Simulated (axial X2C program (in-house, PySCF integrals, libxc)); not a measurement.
**Which molecule has these constants?**

Calculated with an axial X2C code built on PySCF integrals, spin-free (one-electron X2C) or two-component (2c: spin–orbit coupling with atomic mean-field Coulomb and Gaunt terms, which also bring small scalar terms), in Dyall basis sets with cores contracted in-house; open shells are unrestricted.

A two-component PBE0 calculation in a Dyall 3-zeta basis gave Re = 2.738 Å, ωe = 163.7 cm⁻¹, Ω = 1.

Problem. Which molecule is it?
A. GeBr⁻
B. GeAt⁻
C. GeCl⁻
D. GeF⁻
E. GeI⁻

Solution. E. The others have GeCl⁻ 2.352 Å and 277.7 cm⁻¹ (Ω = 1); GeF⁻ 1.841 Å and 510.4 cm⁻¹ (Ω = 1); GeAt⁻ 2.850 Å and 141.3 cm⁻¹ (Ω = 1); GeBr⁻ 2.518 Å and 200.4 cm⁻¹ (Ω = 1).

Each entry is the lowest single determinant of a limited PBE0 search at one distance. De goes to single-determinant-based atoms at the same level (for ions the charge split of lowest energy) and is withheld (n/a) where an atom does not fit its ground term or J level. Main or longest-lived isotopes. One determinant is a doubtful description, or other states lie close, for GeI⁻, GeCl⁻, GeF⁻, GeAt⁻, GeBr⁻; these need not be ground states, and all values refer to the states named. Some open-shell Ω = 0 determinants are out of reach, so the Ω given for GeI⁻, GeCl⁻, GeF⁻, GeAt⁻, GeBr⁻ need not be the lowest component. With several unpaired electrons the Ω given is that of one determinant, not necessarily of the lowest component. The functionals have no current term, which raises determinants with orbital currents.

Timing: 5 timed runs behind this (inputs of 2 atoms) took 4.8 to 19 s of wall time each (median 7.7 s), on one thread of various Arm Neoverse and Intel Xeon processors. The hosts were shared with other jobs, which can slow a run.
